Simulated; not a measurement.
These are the eigenvalues of the occupied orbitals of an atom or ion with whole-number occupations (eV). Method: Dirac Kohn-Sham, exchange-only PBE, spin-unpolarised, spherical densities, finite nucleus; Fermi nuclear charge, rms radius of each element as measured or else 0.836 A^(1/3) + 0.57 fm; computed with a radial shooting solver on a logarithmic mesh with Libxc functionals.

1s1/2: -147363.0
2s1/2: -29811.60
2p1/2: -28944.80
2p3/2: -22779.02
3s1/2: -8861.809
3p1/2: -8455.819
3p3/2: -6992.727
3d3/2: -6356.171
3d5/2: -6076.257
4s1/2: -3422.052
4p1/2: -3231.436
4p3/2: -2815.745
4d3/2: -2515.832
4d5/2: -2440.312
4f5/2: -2050.365
4f7/2: -2028.277

Which element is it, and in what charge state? The configuration may be excited. Open shells, if any, fill j = l - 1/2 first.

Answer. Z = 101, mendelevium, charge +42: Md42+ in [Kr] 4d10 4f13. The list shows which subshells hold electrons but not how many an open one holds; the 1s level, -5415.5 hartree, gives Z - s = 104.1 by -(Z - s)^2/2, which with screening and relativity narrows Z to a few neighbours, and the depths of the outer levels then fix element, charge and occupations together.

The calculation behind this took 0.15 s of wall time on one thread (processor not recorded).
